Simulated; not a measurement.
Ionisation of the nobelium ion No2+, [Rn] 5f14, to [Rn] 5f13 as the strength of local exchange is varied. All-electron calculation, scalar-relativistic Kohn-Sham, Slater X-alpha exchange (alpha = 2/3 is LDA exchange), no correlation, spin-polarised, spherical densities, finite nucleus; Fermi nuclear charge, rms radius 5.9 fm (estimated from 0.836 A^(1/3) + 0.57 fm). Program: a radial shooting solver on a logarithmic mesh with Libxc functionals.

| alpha | E(No2+) (hartree) | exchange (hartree) | IE (eV) | -e of the level emptied (eV) | <r> of it (bohr) |
|---|---|---|---|---|---|
| 0.667 | -36512.7690 | -543.1898 | 27.148 | 19.595 (5f) | 1.052 |
| 0.808 | -36628.9556 | -660.2536 | 30.858 | 23.007 (5f) | 1.025 |
| 0.822 | -36640.5133 | -671.9192 | 31.239 | 23.361 (5f) | 1.023 |
| 0.834 | -36650.4231 | -681.9243 | 31.568 | 23.666 (5f) | 1.021 |
| 1.009 | -36795.2644 | -828.4676 | 36.552 | 28.322 (5f) | 0.9920 |
| 1.013 | -36798.5822 | -831.8311 | 36.670 | 28.432 (5f) | 0.9914 |
| 1.033 | -36815.1756 | -848.6576 | 37.262 | 28.990 (5f) | 0.9883 |

NIST Atomic Spectra Database: 25.8 +/- 0.4 eV (semi-empirical). The central value is not met in this range of alpha. Open shells are spherical and high-spin; term and fine-structure splittings are not resolved. Spin-orbit splitting is averaged out at the scalar-relativistic level.

Beside tabulated values, note that scalar-relativistic runs lack spin-orbit coupling.

Time and hardware: 14 timed runs behind this took 0.43 to 0.48 s of wall time each (median 0.45 s), on one thread (processor not recorded).
